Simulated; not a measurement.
Values are calculated unless marked as measured or tabulated.
Bh IV, 104 electrons, occupied as [Rn] 5f13 6d4 7p1 (not the ground configuration).

Level of theory: Dirac Kohn-Sham, BLYP, spin-unpolarised, spherical densities, point nucleus; open shells fill j = l - 1/2 first (a radial shooting solver on a logarithmic mesh with Libxc functionals).

Energy parts (hartree):
part                        energy
total                  -41883.6888
kinetic                 57890.0703
electron-nucleus      -114134.5082
Hartree                 15003.3946
exchange-correlation     -642.6456

Orbitals (lengths in bohr, moments of r in powers of bohr; r(max) is where P^2 peaks; r(90%) holds 90 % of the orbital's charge):
\begin{tabular}{lrrrrrrr}
orbital & occ. & eigenvalue (hartree) & <r^4> & r(max) & r(90%) & <r> & small-component weight \\ \hline
1s1/2 & 2 & -6255.368 & 8.183e-08 & 0.005883 & 0.0201 & 0.01063 & 1.85e-01 \\
2s1/2 & 2 & -1244.343 & 0.00001016 & 0.03760 & 0.0703 & 0.04373 & 4.51e-02 \\
2p1/2 & 2 & -1203.913 & 5.509e-06 & 0.02535 & 0.0599 & 0.03450 & 4.52e-02 \\
2p3/2 & 4 & -894.4037 & 0.00001446 & 0.03652 & 0.0767 & 0.04706 & 3.52e-02 \\
3s1/2 & 2 & -329.7024 & 0.0003646 & 0.1077 & 0.171 & 0.1153 & 1.58e-02 \\
3p1/2 & 2 & -311.6847 & 0.0003007 & 0.09868 & 0.164 & 0.1073 & 1.57e-02 \\
3p3/2 & 4 & -237.5993 & 0.0006035 & 0.1205 & 0.195 & 0.1297 & 1.27e-02 \\
3d3/2 & 4 & -211.5467 & 0.0003670 & 0.09142 & 0.173 & 0.1109 & 1.26e-02 \\
3d5/2 & 6 & -198.2364 & 0.0004403 & 0.09686 & 0.181 & 0.1171 & 1.20e-02 \\
4s1/2 & 2 & -92.48242 & 0.006942 & 0.2386 & 0.356 & 0.2480 & 6.05e-03 \\
4p1/2 & 2 & -84.09663 & 0.006827 & 0.2337 & 0.355 & 0.2444 & 5.93e-03 \\
4p3/2 & 4 & -63.38213 & 0.01250 & 0.2740 & 0.412 & 0.2860 & 4.79e-03 \\
4d3/2 & 4 & -50.89672 & 0.01208 & 0.2601 & 0.411 & 0.2781 & 4.56e-03 \\
4d5/2 & 6 & -47.41133 & 0.01404 & 0.2707 & 0.426 & 0.2894 & 4.32e-03 \\
4f5/2 & 6 & -30.98113 & 0.01203 & 0.2230 & 0.412 & 0.2696 & 3.97e-03 \\
4f7/2 & 8 & -29.97629 & 0.01291 & 0.2275 & 0.419 & 0.2749 & 3.86e-03 \\
5s1/2 & 2 & -23.74205 & 0.1052 & 0.4790 & 0.698 & 0.4956 & 2.22e-03 \\
5p1/2 & 2 & -20.16041 & 0.1182 & 0.4863 & 0.720 & 0.5072 & 2.10e-03 \\
5p3/2 & 4 & -14.44799 & 0.2175 & 0.5638 & 0.838 & 0.5911 & 1.64e-03 \\
5d3/2 & 4 & -9.38906 & 0.3045 & 0.5877 & 0.914 & 0.6328 & 1.41e-03 \\
5d5/2 & 6 & -8.56223 & 0.3590 & 0.6105 & 0.952 & 0.6592 & 1.32e-03 \\
5f5/2 & 6 & -2.74383 & 1.025 & 0.6772 & 1.23 & 0.8074 & 8.79e-04 \\
5f7/2 & 7 & -2.58875 & 1.141 & 0.6909 & 1.27 & 0.8275 & 8.42e-04 \\
6s1/2 & 2 & -4.87957 & 2.060 & 0.9700 & 1.47 & 1.041 & 6.09e-04 \\
6p1/2 & 2 & -3.68833 & 2.930 & 1.031 & 1.61 & 1.128 & 5.17e-04 \\
6p3/2 & 4 & -2.60927 & 6.262 & 1.229 & 1.95 & 1.361 & 3.57e-04 \\
6d3/2 & 4 & -1.30155 & 20.29 & 1.511 & 2.62 & 1.777 & 2.02e-04 \\
6d5/2 & 0 & -1.21324 & 25.02 & 1.591 & 2.77 & 1.874 & 1.81e-04 \\
7p1/2 & 1 & -0.94276 & 104.0 & 2.507 & 3.94 & 2.770 & 8.98e-05 \\
7p3/2 & 0 & -0.77980 & 194.1 & 2.991 & 4.60 & 3.255 & 6.80e-05 \\
\end{tabular}

The highest occupied level is 7p1/2 at -25.654 eV. The configuration is held as typed, so some empty levels lie below it. Summed over all electrons, <r^2> = 57.25 bohr^2, which gives a Langevin (diamagnetic) susceptibility term of -45.3 x 10^-6 cm^3/mol.

Timing: the calculation behind this took 0.26 s of wall time on one thread (processor not recorded).
